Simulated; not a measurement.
cis-NiBr2(en)2 (C₄H₁₆Br₂N₄Ni). Total charge 0; triplet. Geometry r2SCAN-D4/def2-SVP; atoms count from 1.

| atom | x (Å) | y (Å) | z (Å) |
| --- | --- | --- | --- |
| Br1 | -0.044 | 3.092 | 0.496 |
| Br2 | 1.690 | 0.121 | 2.633 |
| C3 | 0.491 | 1.132 | -2.351 |
| C4 | 1.801 | 0.458 | -1.960 |
| C5 | -2.045 | -0.935 | 1.496 |
| C6 | -0.910 | -1.951 | 1.554 |
| N7 | -0.595 | 0.697 | -1.453 |
| N8 | 2.049 | 0.729 | -0.546 |
| N9 | -1.471 | 0.400 | 1.645 |
| N10 | 0.121 | -1.622 | 0.552 |
| Ni11 | 0.281 | 0.548 | 0.533 |
| H12 | -1.118 | -0.086 | -1.853 |
| H13 | -1.237 | 1.481 | -1.299 |
| H14 | 0.264 | 0.949 | -3.416 |
| H15 | 0.598 | 2.220 | -2.205 |
| H16 | 1.721 | -0.637 | -2.091 |
| H17 | 2.611 | 0.805 | -2.629 |
| H18 | 2.255 | 1.720 | -0.377 |
| H19 | 2.808 | 0.182 | -0.137 |
| H20 | -1.092 | 0.550 | 2.586 |
| H21 | -2.119 | 1.164 | 1.447 |
| H22 | -2.804 | -1.182 | 2.263 |
| H23 | -2.551 | -0.984 | 0.514 |
| H24 | -0.422 | -1.875 | 2.540 |
| H25 | -1.302 | -2.977 | 1.442 |
| H26 | -0.025 | -2.141 | -0.316 |
| H27 | 1.043 | -1.859 | 0.931 |

Single mean-field runs in def2-TZVP are fitted with def2-universal-jkfit. Another isomer (triplet) lies 0.57 eV lower at PBE0-D4/def2-TZVP; other spin states weren't run for this one.

Question: Estimate the Mulliken populations from the PBE0/def2-TZVP orbitals of the program.

Answer: 
```tsv
atom	charge (e)	spin (α − β)	d electrons
Br1	-0.60	0.09	–
Br2	-0.60	0.09	–
C3	-0.22	0.00	–
C4	-0.10	0.00	–
C5	-0.10	0.00	–
C6	-0.22	0.00	–
N7	-0.43	0.06	–
N8	-0.38	0.06	–
N9	-0.38	0.06	–
N10	-0.43	0.06	–
Ni11	0.37	1.60	8.51
H12	0.23	0.00	–
H13	0.26	0.00	–
H14	0.13	0.00	–
H15	0.17	0.00	–
H16	0.10	0.00	–
H17	0.13	0.00	–
H18	0.27	0.00	–
H19	0.26	0.00	–
H20	0.27	0.00	–
H21	0.26	0.00	–
H22	0.13	0.00	–
H23	0.10	0.00	–
H24	0.17	0.00	–
H25	0.13	0.00	–
H26	0.23	0.00	–
H27	0.26	0.00	–
```
Mulliken values depend strongly on the basis.

Question: Where does the spin sit?

Answer: Summed by element: Br 0.17, C 0.00, N 0.23, Ni 1.60, H 0.00, of 2 unpaired in all. Largest on single atoms: Ni11 1.60, Br2 0.09, Br1 0.09.

Question: And the Mayer bond orders between heavy atoms (over 0.3)?

Answer: Br1–Ni11 0.59 (2.57 Å); Br2–Ni11 0.59 (2.56 Å); N7–Ni11 0.33 (2.18 Å); N8–Ni11 0.41 (2.08 Å); N9–Ni11 0.41 (2.08 Å); N10–Ni11 0.33 (2.18 Å); C3–C4 1.01 (1.52 Å); C3–N7 1.00 (1.47 Å); C4–N8 0.98 (1.46 Å); C5–C6 1.01 (1.52 Å); C5–N9 0.98 (1.46 Å); C6–N10 1.00 (1.47 Å).
